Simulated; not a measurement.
Reaction (ligand exchange at a Ge–C bond): `C[C](F)(F)[GeH3]` + `N[SiH](F)F` → `F[SiH](F)[NH][GeH3]` + `CC(F)F`

Computed with an electronic-structure code on PBE0-D4/def2-TZVP structures; ΔE is electronic, products minus reactants. CCSD(T)/CBS is the MP2 limit (def2-TZVPP, def2-QZVPP) plus CCSD(T) − MP2 in def2-TZVPP, frozen cores. This one scheme is used for every species. Functionals use def2-TZVPP. B3LYP here is the variant with VWN-RPA as its local correlation; programs differ in this. For Ge outer-core shells are correlated without core-valence functions, which leaves a few kJ/mol of doubt a bond. Scalar relativity is left out up to krypton. One conformer a species, not always the lowest.

`C[C](F)(F)[GeH3]`:

Z-matrix (Å, degrees):
```
C
C 1 1.501
H 1 1.091 2 110.2
H 1 1.091 2 110.2 3 -120.4
H 1 1.093 2 109.2 3 119.8
F 2 1.372 1 108.9 3 -62.3
F 2 1.372 1 108.9 3 -177.3
Ge 2 2.003 1 116.2 3 60.2
H 8 1.535 2 108.5 1 59.5
H 8 1.535 2 108.5 1 -59.8
H 8 1.532 2 108.3 1 179.9
```

`N[SiH](F)F`:

```xyz
7

N     0.387    0.974   -0.080
Si   -0.274   -0.559    0.132
F    -1.773   -0.526   -0.387
F     0.420   -1.708   -0.721
H     1.203    1.269    0.430
H     0.242    1.517   -0.915
H    -0.205   -0.969    1.542
```

`F[SiH](F)[NH][GeH3]`:

Z-matrix (Å, degrees):
```
Si
F 1 1.589
N 1 1.684 2 109.7
F 1 1.590 2 103.9 3 121.1
H 1 1.472 2 110.3 3 -123.3
Ge 3 1.852 1 128.2 2 46.2
H 3 1.009 1 116.4 2 -139.5
H 6 1.537 3 109.3 1 -119.1
H 6 1.537 3 109.0 1 121.1
H 6 1.531 3 106.3 1 1.0
```

`CC(F)F`:

Z-matrix (Å, degrees):
```
C
C 1 1.497
H 1 1.091 2 109.4
H 1 1.091 2 109.9 3 -120.0
H 1 1.090 2 109.9 3 120.0
F 2 1.361 1 110.3 3 58.9
F 2 1.361 1 110.3 3 -59.0
H 2 1.095 1 114.0 3 180.0
```

| level | ΔE (kJ/mol) | difference from CCSD(T)/CBS |
| --- | --- | --- |
| PBE-D4 | -39.8 | 9.8 |
| B3LYP-D4 | -48.4 | 1.2 |
| B2PLYP | -52.0 | -2.4 |
| PBE | -39.6 | 10.0 |
| r2SCAN | -44.8 | 4.8 |
| MP2/def2-TZVPP | -56.0 | -6.4 |
| CCSD/def2-TZVPP | -56.0 | -6.4 |
| HF/def2-QZVPP | -71.5 | -21.9 |
| HF/CBS(def2) | -71.6 | -22.0 |
| CCSD/CBS(def2) | -51.8 | -2.2 |
| CCSD(T)/CBS | -49.6 | 0 |

Largest T1 diagnostic among the species: 0.012.

In def2-TZVPP, CCSD(T) changes the Hartree–Fock value by +16.9 kJ/mol (the triples alone add +2.2 kJ/mol) and MP2 changes it by +14.7 kJ/mol. From PBE to PBE0 (25 % exact exchange), in def2-TZVPP and without D4, ΔE moves by −7.5 kJ/mol.

CCSD(T)/CBS has its own doubt, a few kJ/mol and more with outer-core shells, so smaller differences from it don't rank the levels.

Wall times of runs on species here (7 to 11 atoms): PBE-D4/def2-TZVPP single point (4 runs), 1.7 to 2.8 s each on 2 to 4 threads; PBE0-D4/def2-TZVPP single point (4 runs), 2.3 to 3.6 s each on 2 to 4 threads; CCSD(T)/def2-QZVPP single point, 6 s on one NVIDIA H100 GPU, with 2 threads; MP2/def2-QZVPP single point (3 runs), 15 to 29 s each on 2 to 4 threads; CCSD(T)/def2-TZVPP single point (4 runs), 2.5 s to 5.4 min each on 2 to 4 threads, plus one NVIDIA H100 GPU for one of the runs; PBE0-D4/def2-TZVP vibrational analysis (2 runs), 71 to 87 s each on 2 threads. They ran on various AMD EPYC, Arm Neoverse and Intel Xeon processors (where recorded). Some hosts and some GPUs were shared with other jobs. The program was a development build.
